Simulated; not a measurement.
Question: Np2+, 91 electrons, occupied as [Rn] 5f5. Calculated with a radial shooting solver on a logarithmic mesh with Libxc functionals: scalar-relativistic Kohn-Sham, exchange-only LDA, spin-polarised, spherical densities, point nucleus; open shells are filled with parallel spins first (spin-orbit coupling, left out, can overturn this in heavy ions). Some entries of the table are withheld. Estimate them.

orbital,occ.,eigenvalue (eV),<r^2> (bohr^2)
1s down,1,-119147.7,0.0002535
1s up,1,-119147.7,0.0002535
2s up,1,-22376.92,0.003784
2s down,1,-22376.90,0.003784
2p up,3,-18513.70,0.003407
2p down,3,-18513.69,0.003407
3s up,1,-5675.272,0.02425
3s down,1,-5674.842,0.02425
3p up,3,-4606.589,0.02613
3p down,3,-4606.144,0.02613
3d up,5,-3697.243,0.02177
3d down,5,-3696.888,0.02177
4s up,1,-1460.643,0.1118
4s down,1,-1460.316,0.1118
4p up,3,-1111.890,0.1310
4p down,3,-1111.588,0.1310
4d up,5,-767.3039,0.1427
4d down,5,-766.9716,0.1427
4f up,7,-403.7399,0.1413
4f down,7,-403.2698,0.1412
5s up,1,-333.5923,0.4767
5s down,1,-331.9686,0.4748
5p up,3,-225.1521,0.6098
5p down,3,-223.0372,0.6065
5d up,5,-113.0322,0.8523
5d down,5,-110.3865,0.8466
6s up,1,-60.2684,2.335
6s down,1,-57.2644,2.367
6p up,3,-34.7045,3.626
6p down,3,-32.2343,3.742
5f up,5,-14.1399,(1)
5f down,0,-11.3346,(2)

Answer: 
(1) 5f up <r^2> (bohr^2): 2.635
(2) 5f down <r^2> (bohr^2): 2.947

The run behind this took 0.47 s (wall time) on one thread (processor not recorded).
